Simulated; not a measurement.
Cost and result up the ladder for [CuCl(CO)]4 cubane (Cu4C4Cl4O4) (16 atoms). The state is a singlet with charge 0. Geometry: r2SCAN-D4/def2-SVP.

```
atom    x (Å)    y (Å)    z (Å)
 Cu1  -0.6968  -1.5109   0.9745
  C2  -1.3486  -2.9355   1.8900
  O3  -1.7569  -3.8331   2.4639
 Cl4   1.4884  -0.6610   1.5009
 Cu5   1.6323  -0.5100  -0.8917
  C6   3.1681  -0.9841  -1.7339
  O7   4.1345  -1.2780  -2.2643
 Cl8  -0.4139  -1.6576  -1.4063
 Cu9  -1.2929   0.5760  -1.3055
 C10  -2.5139   1.1147  -2.5350
 O11  -3.2830   1.4502  -3.3080
Cl12  -1.8715   0.5827   1.0262
Cu13   0.3631   1.4426   1.2268
 C14   0.6939   2.8052   2.3785
 O15   0.8946   3.6652   3.1009
Cl16   0.8026   1.7337  -1.1168
```

The program on 2 threads of AMD EPYC 7R13 on a shared host and a share (18 GiB) of an NVIDIA H100 80GB HBM3. Times are rough, and most runs start from the orbitals of an earlier one. PBE0-D4/def2-TZVP serves as the yardstick here, not as an exact answer. Differences are given only for rows in sets of like size (and for xTB, whose basis is part of the method), since another set adds its own error. Binding counts from free atoms at the same level (Cu doublet, C triplet, O triplet, Cl doublet; other spins of the atoms weren't run), without zero-point energy or a counterpoise term.

LC-ωPBE has ω = 0.4 bohr⁻¹. Correlated methods freeze 64 core orbitals. Single mean-field runs in def2-TZVP are fitted with def2-universal-jkfit.

Correlated methods converge slowly with the basis.

```csv
level,functions,wall time
PBE0-D4/def2-TZVP,576,6.5 s
HF/def2-TZVP,576,7.5 s
BHLYP-D4/def2-TZVP,576,9.5 s
PBE-D4/def2-TZVP (with forces),576,12 s
PBE-D4/def2-SVP,308,12 s
PBE0-D4/def2-SVP,308,13 s
r2SCAN-D4/def2-TZVP,576,13 s
LC-ωPBE/def2-TZVP (with forces),576,14 s
RPA@PBE/def2-TZVP,576,30 s
MP2/def2-TZVP,576,37 s
```

(1) Estimate what each level gives for the binding energy per atom (eV).

## Answers

(1) 
```tsv
level	binding energy per atom (eV)	difference from PBE0-D4/def2-TZVP (eV)
PBE0-D4/def2-TZVP	4.35	0.00
HF/def2-TZVP	2.75	-1.60
BHLYP-D4/def2-TZVP	4.00	-0.35
PBE-D4/def2-TZVP (with forces)	4.61	0.25
PBE-D4/def2-SVP	4.84	–
PBE0-D4/def2-SVP	4.54	–
r2SCAN-D4/def2-TZVP	4.50	0.15
LC-ωPBE/def2-TZVP (with forces)	4.36	0.01
RPA@PBE/def2-TZVP	3.97	-0.39
MP2/def2-TZVP	4.51	0.16
```
